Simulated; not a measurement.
Valence configurations of Es II (all share [Rn]). Method: Dirac Kohn-Sham, PBE, spin-unpolarised, spherical densities, finite nucleus; open shells fill j = l - 1/2 first; Fermi nuclear charge, rms radius 5.85 fm (estimated from 0.836 A^(1/3) + 0.57 fm); computed with a radial shooting solver on a logarithmic mesh with Libxc functionals. Energies are relative to 5f11 7s1; eigenvalues in eV.

| valence | E (eV) | e(5f5/2) | e(5f7/2) | e(6d3/2) | e(7p1/2) | e(7s1/2) |
|---|---|---|---|---|---|---|
| 5f11 7s1 | 0.000 | -11.973 | -10.194 | - | - | -9.445 |
| 5f10.5 6d0.5 7s1 | 2.070 | -14.028 | -12.200 | -7.378 | - | -9.853 |
| 5f11 7s0.5 7p0.5 | 1.746 | -12.555 | -10.775 | - | -6.283 | -9.798 |
| 5f10 7s1 7p1 | 6.737 | -18.755 | -16.869 | - | -7.501 | -11.523 |
| 5f12 | 0.995 | -7.169 | -5.495 | - | - | - |
| 5f11 7p1 | 3.513 | -13.127 | -11.345 | - | -6.588 | - |
| 5f10.5 7s1.5 | 0.862 | -14.730 | -12.899 | - | - | -10.171 |
| 5f10 6d1 7s1 | 4.831 | -16.111 | -14.234 | -8.003 | - | -10.216 |
| 5f10 7s2 | 2.755 | -17.648 | -15.764 | - | - | -10.892 |
| 5f9 6d2 7s1 | 12.526 | -20.355 | -18.380 | -9.191 | - | -10.837 |

NIST lists [Rn] 5f11 7s1 as the ground configuration; this level of theory agrees among the configurations tried. The energies are those of spherical spin-averaged densities, not of single terms.

Timing: 10 timed runs behind this took 0.27 to 0.31 s of wall time each (median 0.29 s), on one thread (processor not recorded).
